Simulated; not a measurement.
Gas-phase electronic energies from the program, PBE0-D4/def2-TZVP geometries. CBS: MP2 limit from def2 TZ/QZ plus the TZ coupled-cluster correction, frozen cores. DFT in def2-TZVPP. def2 core potentials past Kr. For Sn outer-core shells are correlated without core-valence functions, which leaves a few kJ/mol of doubt a bond. Each species was taken in one conformer, which may not be the lowest.

`C[O][Al]([OH])[SH]` + `C[S][Sn][O][SiH3]` → `C[O][Al]([OH])[O][SiH3]` + `C[S][Sn][SH]`  (redistribution)

```tsv
species	B2PLYP energy (Eh)
`C[O][Al]([OH])[SH]`	-832.06658
`C[S][Sn][O][SiH3]`	-1018.55952
`C[O][Al]([OH])[O][SiH3]`	-799.83979
`C[S][Sn][SH]`	-1050.81342
```

(1) Work out ΔE.

Largest T1 diagnostic among the species: 0.016.

## Answers

(1) ΔE = (-799.83979) + (-1050.81342) − (-832.06658) − (-1018.55952) = -0.02711 Eh = -71.2 kJ/mol. CCSD(T)/CBS gives -69.2 kJ/mol.

From PBE to PBE0 (25 % exact exchange), in def2-TZVPP and without D4, ΔE moves by −6.0 kJ/mol. In def2-TZVPP, CCSD(T) changes the Hartree–Fock value by +11.4 kJ/mol (the triples alone add +2.5 kJ/mol) and MP2 changes it by +9.5 kJ/mol.

Wall-clock times of runs on species here: PBE0-D4/def2-TZVP vibrational analysis (2 runs), 93 s to 2.3 min each. They ran on 2 to 4 threads of AMD EPYC 7R13 or Arm Neoverse V1, plus one NVIDIA H100 GPU for one of the runs. Shared hosts and GPUs; development build.
